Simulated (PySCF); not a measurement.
PySCF input for Al2(mu-NMe2)2(H)4 (C4H16Al2N2), SMILES C[N](C)[AlH2].[N](C)(C)[AlH2] (of the two monomers; the molecule is their bridged dimer), neutral, multiplicity 1, PBE/pcSseg-1. Geometry optimised at ωB97X-D3(BJ)/def2-SVP. The isomer is the one that the SMILES or the coordinates give; other isomers of the formula were not compared.

```python
import numpy as np
from pyscf import gto, scf, dft
from pyscf.prop.nmr import rks as nmr

mol = gto.M(
    atom='''
    Al   -1.39381332    0.00000000    0.00358478
    Al    1.39381332   -0.00000000    0.00358473
    N    -0.00000000   -1.39347938   -0.00015999
    C    -0.00000002   -2.22915281   -1.21300768
    C     0.00000003   -2.23705822    1.20716406
    H    -0.89462285   -2.87558136   -1.24903371
    H     0.89462280   -2.87558136   -1.24903374
    H    -0.00000004   -1.59695554   -2.11260757
    H     0.89456691   -2.88380919    1.23888364
    H    -0.89456687   -2.88380919    1.23888367
    H     0.00000004   -1.61068354    2.11079227
    H    -2.16630496    0.00000000   -1.39161218
    H    -2.15802917    0.00000000    1.40330755
    N     0.00000000    1.39347938   -0.00015999
    C    -0.00000002    2.22915281   -1.21300768
    C     0.00000002    2.23705821    1.20716406
    H     0.89462280    2.87558136   -1.24903374
    H    -0.89462285    2.87558137   -1.24903370
    H    -0.00000004    1.59695555   -2.11260757
    H    -0.89456686    2.88380919    1.23888367
    H     0.89456691    2.88380919    1.23888365
    H     0.00000003    1.61068354    2.11079227
    H     2.16630490   -0.00000000   -1.39161226
    H     2.15802922   -0.00000001    1.40330747
    ''',
    basis='pcSseg-1',
    charge=0,
    spin=0,
    max_memory=1600,
    verbose=3,
)
mf = dft.RKS(mol, xc='pbe').density_fit(auxbasis='def2-universal-jkfit')
mf.grids.level = 3
mf.conv_tol = 1e-10
mf.max_cycle = 100
mf.kernel()
n = nmr.NMR(mf)
n.verbose = 2
n.max_cycle_cphf = 60
sigma = n.kernel()
print('atom   isotropic/ppm   span/ppm')
for i, s in enumerate(sigma):
    w = np.linalg.eigvalsh((s + s.T) / 2)
    print(f'{mol.atom_symbol(i):2s}{i + 1:3d} {w.mean():14.3f} {w[2] - w[0]:11.3f}')
```

Program output:

```
converged SCF energy = -755.804338859149
atom   isotropic/ppm   span/ppm
Al  1        388.329     102.315
Al  2        388.329     102.315
N   3        232.271      39.535
C   4        132.626      58.046
C   5        132.675      58.164
H   6         28.830      10.197
H   7         28.830      10.197
H   8         28.112       9.843
H   9         28.833      10.204
H  10         28.833      10.204
H  11         28.110       9.847
H  12         27.064       6.647
H  13         27.061       6.652
N  14        232.271      39.535
C  15        132.626      58.046
C  16        132.675      58.164
H  17         28.830      10.197
H  18         28.830      10.197
H  19         28.112       9.843
H  20         28.833      10.204
H  21         28.833      10.204
H  22         28.110       9.847
H  23         27.064       6.647
H  24         27.061       6.652
```

The run converged.

Cost: around 2.3 core-minutes (rough).
